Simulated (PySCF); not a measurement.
Compound: C2H10BNO2Si2.
Geometry (GFN2-xTB, Å), atoms numbered from 1 in this order:
```
atom  x, y, z in Å
Si1   -1.5236    1.8369    0.7827
N2    -1.1604    0.2527    0.1389
Si3   -2.2739   -1.0174   -0.3126
B4     0.2053   -0.0417   -0.0293
O5     0.6759   -1.2356   -0.5279
C6     2.0839   -1.1904   -0.5550
C7     2.4547    0.2117   -0.0093
O8     1.2233    0.8296    0.2870
H9    -0.9964    2.8581   -0.1248
H10   -0.9366    1.9618    2.1184
H11   -2.9849    1.8866    0.8432
H12   -2.0280   -2.1935    0.5256
H13   -3.6009   -0.4550   -0.0594
H14   -2.0961   -1.3343   -1.7312
H15    2.4787   -1.9958    0.0733
H16    2.4266   -1.3369   -1.5847
H17    3.0554    0.1539    0.9045
H18    2.9882    0.8156   -0.7509
```

A PySCF run (density fitting, gas phase, GFN2-xTB geometry) gave HOMO -7.59 eV, LUMO 0.31 eV, dipole 2.01 D and E = -890.766 Eh.

Task: Which of these levels was it?
A. PBE0/cc-pVDZ
B. BP86/def2-SVPD
C. PBE0/pcSseg-1

Result: C. It is PBE0/pcSseg-1. All candidates on this geometry:

```json
{"level and settings": "BP86/def2-SVPD, grid level 4, level shift 0.1 Eh", "kind": "GGA", "basis functions": "254", "SCF cycles": "10", "E (Eh)": "-891.0695", "HOMO (eV)": "-6.40", "LUMO (eV)": "-0.74", "dipole (D)": "1.91"}
{"level and settings": "PBE0/pcSseg-1, grid level 3", "kind": "global hybrid", "basis functions": "200", "SCF cycles": "13", "E (Eh)": "-890.7662", "HOMO (eV)": "-7.59", "LUMO (eV)": "0.31", "dipole (D)": "2.01"}
{"level and settings": "PBE0/cc-pVDZ, level shift 0.3 Eh, start guess atom", "kind": "global hybrid", "basis functions": "170", "SCF cycles": "12", "E (Eh)": "-890.8223", "HOMO (eV)": "-7.42", "LUMO (eV)": "0.56", "dipole (D)": "1.89"}
```

The nearest other candidate, by the summed differences of HOMO and LUMO, is PBE0/cc-pVDZ: its HOMO differs by +0.17 eV and its LUMO by +0.25 eV. Cycle counts include a coarse-grid stage where the run had one.

Timing: 3 timed runs behind this (inputs of 18 atoms) took 94 s to 3.4 min of wall time each, on one thread of Intel Xeon at 2.5 GHz. For example: PBE0/cc-pVDZ NMR shielding, 94 s; PBE0/pcSseg-1 NMR shielding, 1.9 min. Each time covers all that its run computed. The hosts were shared, so the times are rough.
